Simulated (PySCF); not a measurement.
C4H12GaN2, charge +1. Atoms are numbered in the order given.

```xyz
19

Ga     0.0000     0.0000     0.0000
N      0.0000     0.0000     1.7683
C     -0.8776     0.8776     2.5517
C      0.8776    -0.8776     2.5517
H     -1.5464     0.2708     3.1991
H     -0.2708     1.5464     3.1991
H     -1.5102     1.5102     1.8990
H      1.5464    -0.2708     3.1991
H      0.2708    -1.5464     3.1991
H      1.5102    -1.5102     1.8990
N      0.0000     0.0000    -1.7683
C     -0.8776    -0.8776    -2.5517
C      0.8776     0.8776    -2.5517
H     -1.5464    -0.2708    -3.1991
H     -0.2708    -1.5464    -3.1991
H     -1.5102    -1.5102    -1.8990
H      1.5464     0.2708    -3.1991
H      0.2708     1.5464    -3.1991
H      1.5102     1.5102    -1.8990
```
Charge +1, spin multiplicity 1.

Geometry optimised at PBE-D3(BJ)/def2-SVP. The spin state was assumed, not searched. The isomer is the one that the SMILES or the coordinates give; other isomers of the formula were not compared. The values are those of a single conformer.

Method: PySCF with B3LYP/def2-SVP.

ESP charges are fitted to the potential on shells at 1.4 to 2.0 van der Waals radii. Atomic charges (e):

| atom | IAO | ESP fit |
|---|---|---|
| Ga1 | [?] | 0.89 |
| N2 | [?] | -0.20 |
| C3 | [?] | -0.39 |
| C4 | [?] | -0.39 |
| H5 | [?] | 0.18 |
| H6 | [?] | 0.18 |
| H7 | [?] | 0.15 |
| H8 | [?] | 0.18 |
| H9 | [?] | 0.18 |
| H10 | [?] | 0.15 |
| N11 | [?] | -0.20 |
| C12 | [?] | -0.39 |
| C13 | [?] | -0.39 |
| H14 | [?] | 0.18 |
| H15 | [?] | 0.18 |
| H16 | [?] | 0.15 |
| H17 | [?] | 0.18 |
| H18 | [?] | 0.18 |
| H19 | [?] | 0.15 |

Q: Fill in the missing entries. (An estimate is asked for; the answer gives what the named calculation found.)

A: 
- Ga1, IAO: 0.97
- N2, IAO: -0.37
- C3, IAO: -0.26
- C4, IAO: -0.26
- H5, IAO: 0.15
- H6, IAO: 0.15
- H7, IAO: 0.15
- H8, IAO: 0.15
- H9, IAO: 0.15
- H10, IAO: 0.15
- N11, IAO: -0.37
- C12, IAO: -0.26
- C13, IAO: -0.26
- H14, IAO: 0.15
- H15, IAO: 0.15
- H16, IAO: 0.15
- H17, IAO: 0.15
- H18, IAO: 0.15
- H19, IAO: 0.15
